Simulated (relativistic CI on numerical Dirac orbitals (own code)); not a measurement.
## Electric-dipole lines of Md53+

Calculated at this level of theory: Dirac-Coulomb-Breit CI, orbitals from a KLI potential per configuration, model QED (radiative potential, 1s self-energy scaled to tabulated hydrogen-like ionisation energies), unscaled Slater integrals (own radial code, finite nucleus).

Configurations in the expansion (outside the closed core [Ar] 3d10): 4s²4p⁶4d¹⁰4f², 4s²4p⁶4d⁹4f³, 4s²4p⁵4d¹⁰4f³, 4s²4p⁶4d¹⁰4f5s, 4s²4p⁶4d¹⁰4f5p, 4s4p⁶4d¹⁰4f³, 4s²4p⁶4d¹⁰5s², 4s²4p⁶4d⁹4f²5s, 4s²4p⁶4d¹⁰4f5d, 4s²4p⁶4d¹⁰5s5p, 4s²4p⁶4d⁹4f5s², 4s²4p⁶4d¹⁰5p², 4s²4p⁶4d¹⁰5s5d, 4s²4p⁶4d⁹4f²5p, 4s²4p⁶4d¹⁰4f5f, 4p⁶4d¹⁰4f⁴. Levels of other configurations are missing.

| λ vac (nm) | Lower | Upper | A (s⁻¹) | gf | Branching (%) |
| --- | --- | --- | --- | --- | --- |
| 2.9982 | 4s²4p⁶4d¹⁰4f² ³F2 [2] | 4s²4p⁶4d⁹4f³ ³D°1 [181] | 3.17e+11 | 1.28e-01 | 21.2 |
| 3.0553 | 4s²4p⁶4d¹⁰4f² ³H4 [1] | 4s²4p⁶4d⁹4f³ ³G°3 [149] | 2.22e+11 | 2.18e-01 | 30.6 |
| 3.0581 | 4s²4p⁶4d¹⁰4f² ³H4 [1] | 4s²4p⁶4d⁹4f³ ³D°3 [146] | 3.05e+11 | 3.00e-01 | 32.4 |
| 3.0810 | 4s²4p⁶4d¹⁰4f² ³H4 [1] | 4s²4p⁶4d⁹4f³ ⁵F°5 [139] | 1.75e+11 | 2.73e-01 | 71.4 |
| 3.0907 | 4s²4p⁶4d¹⁰4f² ³H4 [1] | 4s²4p⁶4d⁹4f³ ³I°5 [135] | 1.93e+12 | 3.05e+00 | 99.3 |
| 3.0974 | 4s²4p⁶4d¹⁰4f² ³F2 [2] | 4s²4p⁶4d⁹4f³ ³G°3 [149] | 4.87e+11 | 4.90e-01 | 67.0 |
| 3.1002 | 4s²4p⁶4d¹⁰4f² ³F2 [2] | 4s²4p⁶4d⁹4f³ ³D°3 [146] | 6.11e+11 | 6.16e-01 | 64.8 |
| 3.1084 | 4s²4p⁶4d¹⁰4f² ³P0 [3] | 4s²4p⁶4d⁹4f³ ³D°1 [181] | 1.04e+12 | 4.51e-01 | 69.5 |
| 3.1086 | 4s²4p⁶4d¹⁰4f² ³H5 [4] | 4s²4p⁶4d⁹4f³ ³H°6 [197] | 2.73e+11 | 5.14e-01 | 26.3 |
| 3.1087 | 4s²4p⁶4d¹⁰4f² ³H5 [4] | 4s²4p⁶4d⁹4f³ ¹G°4 [196] | 2.52e+11 | 3.28e-01 | 36.9 |
| 3.1148 | 4s²4p⁶4d¹⁰4f² ³F2 [2] | 4s²4p⁶4d⁹4f³ ³F°2 [142] | 2.82e+11 | 2.05e-01 | 93.4 |
| 3.1206 | 4s²4p⁶4d¹⁰4f² ³H5 [4] | 4s²4p⁶4d⁹4f³ ³H°5 [193] | 5.24e+11 | 8.41e-01 | 42.4 |
| 3.1259 | 4s²4p⁶4d¹⁰4f² ³F2 [2] | 4s²4p⁶4d⁹4f³ ³F°2 [137] | 8.47e+11 | 6.20e-01 | 99.3 |
| 3.1260 | 4s²4p⁶4d¹⁰4f² ³H5 [4] | 4s²4p⁶4d⁹4f³ ³G°5 [191] | 1.15e+11 | 1.85e-01 | 64.6 |
| 3.1261 | 4s²4p⁶4d¹⁰4f² ³H5 [4] | 4s²4p⁶4d⁹4f³ ³F°4 [190] | 1.29e+11 | 1.71e-01 | 39.1 |
| 3.1332 | 4s²4p⁶4d¹⁰4f² ¹G4 [5] | 4s²4p⁶4d⁹4f³ ³D°3 [194] | 1.23e+11 | 1.26e-01 | 35.5 |
| 3.1339 | 4s²4p⁶4d¹⁰4f² ³F3 [6] | 4s²4p⁶4d⁹4f³ ¹G°4 [196] | 3.42e+11 | 4.53e-01 | 50.2 |
| 3.1363 | 4s²4p⁶4d¹⁰4f² ³H5 [4] | 4s²4p⁶4d⁹4f³ ³F°4 [185] | 2.15e+11 | 2.85e-01 | 37.0 |
| 3.1366 | 4s²4p⁶4d¹⁰4f² ³F3 [6] | 4s²4p⁶4d⁹4f³ ³D°3 [194] | 1.34e+11 | 1.38e-01 | 38.7 |
| 3.1426 | 4s²4p⁶4d¹⁰4f² ¹G4 [5] | 4s²4p⁶4d⁹4f³ ³H°5 [193] | 6.64e+11 | 1.08e+00 | 53.8 |
| 3.1432 | 4s²4p⁶4d¹⁰4f² ¹G4 [5] | 4s²4p⁶4d⁹4f³ ³D°3 [192] | 1.33e+11 | 1.38e-01 | 18.0 |
| 3.1466 | 4s²4p⁶4d¹⁰4f² ³F3 [6] | 4s²4p⁶4d⁹4f³ ³D°3 [192] | 5.43e+11 | 5.64e-01 | 73.4 |
| 3.1482 | 4s²4p⁶4d¹⁰4f² ¹G4 [5] | 4s²4p⁶4d⁹4f³ ³F°4 [190] | 1.87e+11 | 2.50e-01 | 56.5 |
| 3.1585 | 4s²4p⁶4d¹⁰4f² ¹G4 [5] | 4s²4p⁶4d⁹4f³ ³F°4 [185] | 3.54e+11 | 4.76e-01 | 60.9 |
| 3.1604 | 4s²4p⁶4d¹⁰4f² ³H5 [4] | 4s²4p⁶4d⁹4f³ ¹I°6 [178] | 2.75e+11 | 5.36e-01 | 97.7 |
| 3.1669 | 4s²4p⁶4d¹⁰4f² ¹G4 [5] | 4s²4p⁶4d⁹4f³ ³F°3 [182] | 5.90e+11 | 6.21e-01 | 75.8 |
| 3.1696 | 4s²4p⁶4d¹⁰4f² ³H4 [1] | 4s²4p⁶4d⁹4f³ ³F°3 [103] | 5.46e+11 | 5.76e-01 | 71.1 |
| 3.1702 | 4s²4p⁶4d¹⁰4f² ³H5 [4] | 4s²4p⁶4d⁹4f³ ¹G°4 [175] | 2.37e+11 | 3.21e-01 | 62.5 |
| 3.1755 | 4s²4p⁶4d¹⁰4f² ³H4 [1] | 4s²4p⁶4d⁹4f³ ⁵I°4 [101] | 9.52e+11 | 1.30e+00 | 99.8 |
| 3.1783 | 4s²4p⁶4d¹⁰4f² ³F3 [6] | 4s²4p⁶4d⁹4f³ ⁵F°2 [180] | 7.47e+11 | 5.66e-01 | 87.3 |
| 3.1838 | 4s²4p⁶4d¹⁰4f² ¹I6 [7] | 4s²4p⁶4d⁹4f³ ³H°6 [198] | 6.75e+10 | 1.33e-01 | 72.0 |
| 3.1859 | 4s²4p⁶4d¹⁰4f² ¹I6 [7] | 4s²4p⁶4d⁹4f³ ³H°6 [197] | 7.61e+11 | 1.51e+00 | 73.5 |
| 3.1905 | 4s²4p⁶4d¹⁰4f² ³H5 [4] | 4s²4p⁶4d⁹4f³ ³H°6 [169] | 3.92e+11 | 7.78e-01 | 89.8 |
| 3.1905 | 4s²4p⁶4d¹⁰4f² ³H5 [4] | 4s²4p⁶4d⁹4f³ ³G°4 [168] | 8.07e+10 | 1.11e-01 | 52.0 |
| 3.1963 | 4s²4p⁶4d¹⁰4f² ³F2 [2] | 4s²4p⁶4d⁹4f³ ³D°1 [108] | 7.14e+11 | 3.28e-01 | 94.8 |
| 3.1964 | 4s²4p⁶4d¹⁰4f² ³F3 [6] | 4s²4p⁶4d⁹4f³ ¹G°4 [175] | 1.36e+11 | 1.87e-01 | 35.9 |
| 3.2025 | 4s²4p⁶4d¹⁰4f² ³H5 [4] | 4s²4p⁶4d⁹4f³ ³I°5 [165] | 2.25e+11 | 3.81e-01 | 62.9 |
| 3.2100 | 4s²4p⁶4d¹⁰4f² ¹I6 [7] | 4s²4p⁶4d⁹4f³ ³I°7 [189] | 8.09e+10 | 1.88e-01 | 68.4 |
| 3.2148 | 4s²4p⁶4d¹⁰4f² ³F2 [2] | 4s²4p⁶4d⁹4f³ ³F°3 [103] | 2.20e+11 | 2.39e-01 | 28.6 |
| 3.2190 | 4s²4p⁶4d¹⁰4f² ³H5 [4] | 4s²4p⁶4d⁹4f³ ³I°6 [161] | 6.83e+10 | 1.38e-01 | 97.8 |
| 3.2256 | 4s²4p⁶4d¹⁰4f² ¹G4 [5] | 4s²4p⁶4d⁹4f³ ³I°5 [165] | 1.24e+11 | 2.12e-01 | 34.6 |
| 3.2504 | 4s²4p⁶4d¹⁰4f² ³H5 [4] | 4s²4p⁶4d⁹4f³ ³H°6 [153] | 1.25e+11 | 2.58e-01 | 90.8 |
| 3.2721 | 4s²4p⁶4d¹⁰4f² ¹G4 [5] | 4s²4p⁶4d⁹4f³ ³G°5 [154] | 1.68e+11 | 2.97e-01 | 70.2 |
| 3.2903 | 4s²4p⁶4d¹⁰4f² ³F3 [6] | 4s²4p⁶4d⁹4f³ ³F°4 [145] | 9.31e+10 | 1.36e-01 | 60.6 |
| 3.3433 | 4s²4p⁶4d¹⁰4f² ¹I6 [7] | 4s²4p⁶4d⁹4f³ ³I°7 [147] | 1.04e+11 | 2.61e-01 | 99.3 |

Terms are leading LS components. Brackets give the number of a level in order of energy, since labels repeat. The list gives strong lines, with weight on those to low levels, without lines whose two gauges differ by over a factor of 2.5, among the lowest 200 of 1766 levels, so that lines to higher ones, which can be the strongest, are missing. Levels whose partners in the same complex of configurations lie outside the list can be far off, and so can their lines. Rates are taken at the computed energies, electric ones in the length gauge.

At this charge energies of transitions that change n are usually good to better than 1 %, and those within a shell (Δn = 0) to a few per cent.

LS names give the leading component of a level, which can be under half, so a name can repeat, a term be missing and a line seem to break the LS rules.

Run time: the run behind this needed 1.6 s of wall time on one thread (processor not recorded).
